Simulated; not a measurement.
Reactions of C2H6GeS (`C[CH2][Ge][SH]`).

Calculated with an electronic-structure code (gas phase, PBE0-D4/def2-TZVP geometries, no zero-point term in ΔE). CBS: MP2 limit from def2 TZ/QZ plus the TZ coupled-cluster correction, frozen cores. This one scheme is used for every species, atoms too. For atomizations the MP2-based limit and the directly extrapolated one differ by several kJ/mol either way, and by 10 to 25 for some Ge, Se and Sn compounds, so smaller differences from it don't rank the levels. Functionals use def2-TZVPP. Open shells (•) are unrestricted, without spin–orbit coupling. Spin–orbit coupling would lower the free atoms: a little for C, S; clearly for Ge. Bonds to Ge are less sure, by a few kJ/mol each and by 10 to 20 or more in all where they break to atoms, as the def2 sets lack core-valence functions. Scalar relativity is left out up to krypton. One conformer a species, not always the lowest.

| reaction | ωB97X-V (kcal/mol) | HF/CBS(def2) (kcal/mol) | CCSD/CBS(def2) (kcal/mol) |
| --- | --- | --- | --- |
| `C[CH2][Ge][SH]` → 2 C• + Ge• + 6 H• + S• | 836.7 | 609.4 | 823.8 |
| `C[CH2][Ge][SH]` + H₂ → `C[CH2][GeH]` + H₂S | 21.8 | 14.8 | 21.6 |
| `C[CH2][Ge][SH]` + NH₃ → `C[CH2][Ge][NH2]` + H₂S | 6.8 | 6.0 | 7.4 |
| `C[CH2][Ge][SH]` → `C=[C](S)[GeH3]` | 29.8 | 28.1 | 31.4 |
| `C[CH2][Ge][SH]` + H₂O → `[OH][Ge][SH]` + ethane | -27.2 | -30.5 | -24.4 |
| `C[CH2][Ge][SH]` → `[SH][GeH]` + ethylene | 33.5 | 21.5 | 31.6 |
| `C[CH2][Ge][SH]` + H₂O → `C[CH2][Ge][OH]` + H₂S | 2.8 | 2.3 | 5.1 |
| `C[CH2][Ge][SH]` + CH₃SH → `C[S][Ge][SH]` + ethane | -29.0 | -30.0 | -28.7 |

Q: Give the CCSD(T)/CBS values in the same order. (An estimate is asked.)

A: the program gave: 836.4, 23.8, 7.9, 30.9, -23.9, 32.5, 5.6, -29.2 kcal/mol.

Largest T1 diagnostic: 0.015, for `[SH][GeH]`.

Wall times of runs on species here (2 to 11 atoms): PBE0-D4/def2-TZVPP single point (15 runs), 0.05 to 5 s each on 2 to 4 threads; wB97X-V/def2-TZVPP single point (15 runs), 0.15 to 11 s each on 2 to 4 threads; PBE0-D4/def2-TZVP relaxation (15 runs), 0.15 to 39 s each on 2 to 4 threads, plus one NVIDIA H100 GPU for one of the runs; PBE0-D4/def2-TZVP vibrational analysis (13 runs), 0.15 to 84 s each on 2 to 4 threads. They ran on various AMD EPYC, Arm Neoverse and Intel Xeon processors (where recorded). Some hosts and some GPUs were shared, and the program was a development build.
